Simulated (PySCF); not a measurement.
```xyz
17

O      3.6968    -1.1426    -0.0298
C      3.0610    -0.1336     0.1239
C      1.5786    -0.0653     0.0580
C      0.8424    -1.2256    -0.1956
C     -0.5414    -1.1672    -0.2591
C     -1.1909     0.0538    -0.0673
C     -2.6952     0.1069    -0.0844
F     -3.1423     1.2907    -0.5131
F     -3.2015    -0.0859     1.1389
F     -3.2129    -0.8354    -0.8774
C     -0.4631     1.2153     0.1811
C      0.9239     1.1519     0.2447
H      3.5667     0.8425     0.3324
H      1.3818    -2.1629    -0.3428
H     -1.1274    -2.0637    -0.4645
H     -0.9827     2.1647     0.3169
H      1.5062     2.0563     0.4380
```

Charge 0, multiplicity 1.

Q: Give the Mulliken and meta-Löwdin atomic charges from CAM-B3LYP-D3(BJ)/def2-TZVP // CAM-B3LYP-D3(BJ)/def2-SVP in PySCF.

A: 
```
atom  Mulliken (e)  meta-Löwdin (e)
----  ------------  ---------------
O1           -0.25            -0.39
C2            0.08             0.28
C3            0.09            -0.04
C4           -0.16            -0.09
C5           -0.15            -0.10
C6            0.03            -0.03
C7            0.50             0.79
F8           -0.17            -0.28
F9           -0.16            -0.28
F10          -0.17            -0.27
C11          -0.17            -0.11
C12          -0.16            -0.10
H13           0.08             0.07
H14           0.16             0.14
H15           0.16             0.14
H16           0.16             0.14
H17           0.14             0.12
```
